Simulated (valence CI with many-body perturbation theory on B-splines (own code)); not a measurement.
## Level structure of Ds59+

Calculated by configuration interaction combined with many-body perturbation theory (CI+MBPT): five valence electrons over a frozen Dirac-Fock core [Kr] 4d10, radial functions for each j: 7 s, 7 p, 7 d, 7 f, 4 g, 2 h, with the one-electron correlation potential Σ1, the two-electron term Σ2, the three-electron term Σ3, Breit, model QED; selected CI, second order for the rest (own B-spline code, finite nucleus).

The last digits are not significant, and no measured levels were compared; by estimate large intervals hold to a few tenths of a per cent, small ones and those within an open d or f shell to about a per cent. Among the levels kept, up to 460 cm⁻¹ of a level comes from second order outside the variational space, and about a tenth of that is noise between levels of different J, which matters for small intervals. Only levels of the ground parity were solved; by the run's estimate the other parity begins above the list, which can be wrong where configurations are misplaced. The start configuration was taken from a lighter ion of the sequence.

Levels 1 to 45 of 50, with energies above the lowest level, (4f5/2^5) J=5/2. "Leading %" is the weight of the configuration and term that name the level; weights of strongly mixed levels are sums over their largest components and can fall short. In the jj column 3d3/2^4 stands for four electrons in 3d with j = 3/2. Lifetimes count E1, E2, E3, M1 and M2 decay at the calculated energies, and are blank where another channel may lead or the interval is too uncertain; long ones can be off by a factor of two.

```
No.  Configuration  Term     J  E (cm⁻¹)  Leading %  Lifetime      g  Second component               Leading jj
  1            4f5   4G°   5/2         0         34            0.781      23 % 4f5 2F°           4f5/2^5 (98 %)
  2            4f5   4G°   7/2    273500         40   1.36 μs  0.987      35 % 4f5 6H°     4f5/2^4 4f7/2 (98 %)
  3            4f5   6H°   5/2    287300         30   1.58 μs  0.909      15 % 4f5 4D°     4f5/2^4 4f7/2 (97 %)
  4            4f5   4F°   3/2    295920         39   2.60 μs  0.828      27 % 4f5 6F°     4f5/2^4 4f7/2 (98 %)
  5            4f5   4D°   1/2    316790         37   2.22 ms  0.011      33 % 4f5 2P°     4f5/2^4 4f7/2 (97 %)
  6            4f5   2L°  15/2    320710         30            0.984      24 % 4f5 2K°     4f5/2^4 4f7/2 (99 %)
  7            4f5   2H°   9/2    333850         25    257 μs  0.998      17 % 4f5 4I°     4f5/2^4 4f7/2 (96 %)
  8            4f5   2I°  11/2    346780         22   35.1 ms  0.990      19 % 4f5 4I°     4f5/2^4 4f7/2 (97 %)
  9            4f5   2K°  13/2    353320         24   3.62 ms  0.981      20 % 4f5 4L°     4f5/2^4 4f7/2 (96 %)
 10            4f5   2G°   7/2    374740         22   35.4 μs  1.035      14 % 4f5 4F°     4f5/2^4 4f7/2 (92 %)
 11            4f5   2H°   9/2    400530         19    201 μs  1.040      18 % 4f5 2G°     4f5/2^4 4f7/2 (93 %)
 12            4f5   2D°   5/2    418280         20   15.1 μs  1.195      19 % 4f5 2F°     4f5/2^4 4f7/2 (95 %)
 13            4f5   2H°  11/2    432820         25    311 μs  1.063      20 % 4f5 2I°     4f5/2^4 4f7/2 (93 %)
 14            4f5   4P°   3/2    440380         25   80.3 μs  1.439      21 % 4f5 2P°     4f5/2^4 4f7/2 (97 %)
 15            4f5   4D°   7/2    549410         26   29.6 μs  1.205      24 % 4f5 2F°     4f5/2^4 4f7/2 (92 %)
 16            4f5   6H°   9/2    578970         42    752 ns  1.050      21 % 4f5 4G°   4f5/2^3 4f7/2^2 (96 %)
 17            4f5   6F°   5/2    592500         34    710 ns  0.920      25 % 4f5 2F°   4f5/2^3 4f7/2^2 (97 %)
 18            4f5   4M°  15/2    600580         36   1.54 μs  1.045      32 % 4f5 4I°   4f5/2^3 4f7/2^2 (99 %)
 19            4f5   6F°   7/2    601970         23    906 ns  1.078      20 % 4f5 6H°   4f5/2^3 4f7/2^2 (93 %)
 20            4f5   4F°   3/2    606410         44   1.07 μs  0.781      31 % 4f5 6F°   4f5/2^3 4f7/2^2 (98 %)
 21            4f5   6H°  11/2    607870         39   1.47 μs  1.046      21 % 4f5 4K°   4f5/2^3 4f7/2^2 (94 %)
 22            4f5   2P°   1/2    609050         46   1.03 μs  0.164      46 % 4f5 6F°   4f5/2^3 4f7/2^2 (96 %)
 23            4f5   4L°  13/2    615500         30   1.68 μs  1.042      26 % 4f5 6H°   4f5/2^3 4f7/2^2 (96 %)
 24            4f5   4M°  17/2    617690         51   2.19 μs  1.015      21 % 4f5 2L°  4f5/2^3 4f7/2^2 (100 %)
 25            4f5   4F°   5/2    630660         20   1.13 μs  1.172      18 % 4f5 4P°   4f5/2^3 4f7/2^2 (94 %)
 26            4f5   4G°   7/2    641160         37   2.03 μs  0.971      17 % 4f5 4H°   4f5/2^3 4f7/2^2 (96 %)
 27            4f5   6F°   9/2    644280         25   1.86 μs  1.076      24 % 4f5 4I°   4f5/2^3 4f7/2^2 (93 %)
 28            4f5   4L°  15/2    651210         46   3.30 μs  1.002      22 % 4f5 4K°   4f5/2^3 4f7/2^2 (98 %)
 29            4f5   2N°  21/2    651880         46            1.022      36 % 4f5 2O°   4f5/2^3 4f7/2^2 (99 %)
 30            4f5   2N°  19/2    652940         38   1.81 ms  1.021      25 % 4f5 4M°   4f5/2^3 4f7/2^2 (98 %)
 31            4f5   4P°   3/2    654440         39   2.28 μs  1.604      23 % 4f5 6P°   4f5/2^3 4f7/2^2 (97 %)
 32            4f5   4H°   9/2    657330         35   2.72 μs  1.034      20 % 4f5 4G°   4f5/2^3 4f7/2^2 (96 %)
 33            4f5   2M°  17/2    660010         53   1.64 ms  0.993      28 % 4f5 2L°   4f5/2^3 4f7/2^2 (99 %)
 34            4f5   2H°  11/2    661900         25            0.997      23 % 4f5 4I°   4f5/2^3 4f7/2^2 (97 %)
 35            4f5   4K°  13/2    662260         29   2.96 μs  0.998      25 % 4f5 2K°   4f5/2^3 4f7/2^2 (98 %)
 36            4f5   2K°  13/2    670200         32   4.85 μs  1.008      24 % 4f5 4K°   4f5/2^3 4f7/2^2 (98 %)
 37            4f5   4I°   9/2    680190         25   1.78 μs  1.036      20 % 4f5 4F°   4f5/2^3 4f7/2^2 (97 %)
 38            4f5   4G°  11/2    680900         25   1.87 μs  1.127      24 % 4f5 6F°   4f5/2^3 4f7/2^2 (90 %)
 39            4f5   4G°   5/2    687700         37   3.72 μs  0.850      24 % 4f5 4F°   4f5/2^3 4f7/2^2 (96 %)
 40            4f5   2K°  15/2    696810         41   7.98 μs  1.058      24 % 4f5 2L°   4f5/2^3 4f7/2^2 (98 %)
 41            4f5   2F°   7/2    700690         26   2.66 μs  1.130      23 % 4f5 4F°   4f5/2^3 4f7/2^2 (95 %)
 42            4f5   4G°   5/2    708870         42   1.27 μs  1.049      19 % 4f5 6P°   4f5/2^3 4f7/2^2 (97 %)
 43            4f5   2H°  11/2    711050         33            0.973      24 % 4f5 2I°   4f5/2^3 4f7/2^2 (97 %)
 44            4f5   4H°   7/2    719760         35   4.71 μs  0.868      32 % 4f5 2G°   4f5/2^3 4f7/2^2 (97 %)
 45            4f5   2D°   3/2    720070         30   2.45 μs  1.222      17 % 4f5 4F°   4f5/2^3 4f7/2^2 (98 %)
```

Where two levels of one J and parity lie close, their mixing, g and order are uncertain.

The ionisation energy to 4f4 3H_4 of the next ion comes out as 3710.6 eV. All 50 levels together are meant to be complete up to 756550 cm⁻¹.

The run behind this took 7.6 min (wall time) on one thread of Arm Neoverse V1. The host was shared with other jobs.
